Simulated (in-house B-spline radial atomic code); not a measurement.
Orbital energies and mean radii along the 14-electron series, configuration [Ne] 3s2 3p2. The effective charge is n√(-2ε), a non-relativistic measure. Computed with a radial B-spline atomic code at the basis-set limit: Dirac-Hartree-Fock, average of the configuration, finite nuclei.

```
  ion    Z  energy of 2p1/2 (Eh)  mean radius of 2p1/2 (bohr)  energy of 2p3/2 (Eh)  mean radius of 2p3/2 (bohr)  energy of 1s1/2 (Eh)  mean radius of 1s1/2 (bohr)  energy of 3p1/2 (Eh)  mean radius of 3p1/2 (bohr)  effective charge of 2p1/2
Pb68+   82               -775.59                     0.054223               -692.91                     0.062769              -3476.63                     0.016044               -314.04                      0.15074                      78.77
Bi69+   83               -799.65                     0.053249               -712.07                     0.061918              -3575.42                     0.015784                -323.8                      0.14823                     79.983
Po70+   84               -824.24                     0.052295               -731.51                     0.061087               -3676.1                     0.015529               -333.75                      0.14577                     81.203
At71+   85               -849.36                     0.051359               -751.23                     0.060277              -3778.78                     0.015278                -343.9                      0.14337                     82.431
Rn72+   86               -875.02                     0.050442               -771.22                     0.059486              -3883.26                     0.015033               -354.26                      0.14102                     83.667
Fr73+   87                     ?                            ?                     ?                            ?                     ?                            ?                     ?                            ?                          ?
Ra74+   88               -928.04                     0.048658               -812.03                     0.057959              -4098.57                     0.014556                -375.6                      0.13647                     86.165
Ac75+   89               -955.43                      0.04779               -832.85                     0.057222              -4209.44                     0.014323               -386.59                      0.13427                     87.427
Th76+   90               -983.41                     0.046937               -853.95                     0.056501              -4322.24                     0.014095                -397.8                      0.13211                     88.698
Pa77+   91              -1012.02                     0.046099               -875.32                     0.055797              -4437.53                     0.013869               -409.24                      0.12999                     89.979
 U78+   92                     ?                            ?                     ?                            ?                     ?                            ?                     ?                            ?                          ?
Np79+   93              -1071.16                     0.044464               -918.92                     0.054434              -4674.59                     0.013431               -432.83                      0.12588                      92.57
Pu80+   94              -1101.72                     0.043667               -941.14                     0.053774              -4796.35                     0.013217               -444.98                      0.12388                     93.882
Am81+   95              -1132.98                     0.042881               -963.64                     0.053129               -4920.8                     0.013007               -457.38                      0.12192                     95.204
Cm82+   96              -1164.96                     0.042108               -986.42                     0.052497              -5047.97                     0.012798               -470.03                      0.11999                     96.539
Bk83+   97              -1197.68                     0.041345              -1009.49                     0.051878              -5177.47                     0.012593               -482.95                      0.11809                     97.885
Cf84+   98              -1231.15                     0.040594              -1032.84                     0.051272               -5309.5                     0.012392               -496.14                      0.11623                     99.243
Es85+   99              -1265.41                     0.039852              -1056.47                     0.050678              -5444.27                     0.012193                -509.6                      0.11439                     100.61
Fm86+  100                     ?                            ?                     ?                            ?                     ?                            ?                     ?                            ?                          ?
Md87+  101              -1336.39                     0.038399               -1104.6                     0.049525              -5722.02                     0.011803               -537.38                      0.11081                      103.4
No88+  102              -1373.18                     0.037686               -1129.1                     0.048966              -5865.26                     0.011611               -551.72                      0.10906                     104.81
```

Question: Fill in the row of Fr73+.

Answer: energy of 2p1/2 (Eh): -901.25; mean radius of 2p1/2 (bohr): 0.049541; energy of 2p3/2 (Eh): -791.48; mean radius of 2p3/2 (bohr): 0.058714; energy of 1s1/2 (Eh): -3989.89; mean radius of 1s1/2 (bohr): 0.014792; energy of 3p1/2 (Eh): -364.82; mean radius of 3p1/2 (bohr): 0.13872; effective charge of 2p1/2: 84.912.

Question: Fill in the row of U78+.

Answer: energy of 2p1/2 (Eh): -1041.26; mean radius of 2p1/2 (bohr): 0.045275; energy of 2p3/2 (Eh): -896.98; mean radius of 2p3/2 (bohr): 0.055108; energy of 1s1/2 (Eh): -4554.67; mean radius of 1s1/2 (bohr): 0.013649; energy of 3p1/2 (Eh): -420.92; mean radius of 3p1/2 (bohr): 0.12792; effective charge of 2p1/2: 91.269.

Question: Fill in the row of Fm86+.

Answer: energy of 2p1/2 (Eh): -1300.48; mean radius of 2p1/2 (bohr): 0.039121; energy of 2p3/2 (Eh): -1080.39; mean radius of 2p3/2 (bohr): 0.050096; energy of 1s1/2 (Eh): -5581.68; mean radius of 1s1/2 (bohr): 0.011996; energy of 3p1/2 (Eh): -523.34; mean radius of 3p1/2 (bohr): 0.11259; effective charge of 2p1/2: 102.

Question: How does the screening of 2p1/2 change?

Answer: Z less the effective charge goes from 3.23 at Z = 82 to -2.81 at Z = 102; as the effective charge is taken from the energy by the non-relativistic formula, relativistic binding enters this too.

Timing: 21 timed runs behind this took 0.29 to 0.76 s of wall time each (median 0.44 s), on one thread (processor not recorded).
